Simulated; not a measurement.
Problem. Calculated with a radial shooting solver on a logarithmic mesh with Libxc functionals: Dirac Kohn-Sham, PBE, spin-unpolarised, spherical densities, finite nucleus; open shells are shared between the two j in proportion to 2j + 1; Fermi nuclear charge, rms radius of each element as measured or else 0.836 A^(1/3) + 0.57 fm. Each species is in its NIST ground configuration. Rank No4+, U4+, Pu4+, Pa4+, Fm4+, Ac4+, Lr4+, Am4+, Md4+, Bk4+, Th4+, Cm4+, Np4+, Es4+, Cf4+ by Delta-SCF ionisation energy (eV), largest first.

Solution. Lr4+ 63.915, No4+ 62.640, Th4+ 61.583, Md4+ 61.323, Fm4+ 59.964, Ac4+ 58.801, Es4+ 58.559, Cf4+ 57.105, Bk4+ 55.600, Cm4+ 54.038, Am4+ 52.416, Pu4+ 50.725, Np4+ 48.956, U4+ 47.102, Pa4+ 45.143.

Timing: 30 timed runs behind this needed 0.21 to 0.26 s of wall time each (median 0.25 s), on one thread (processor not recorded).
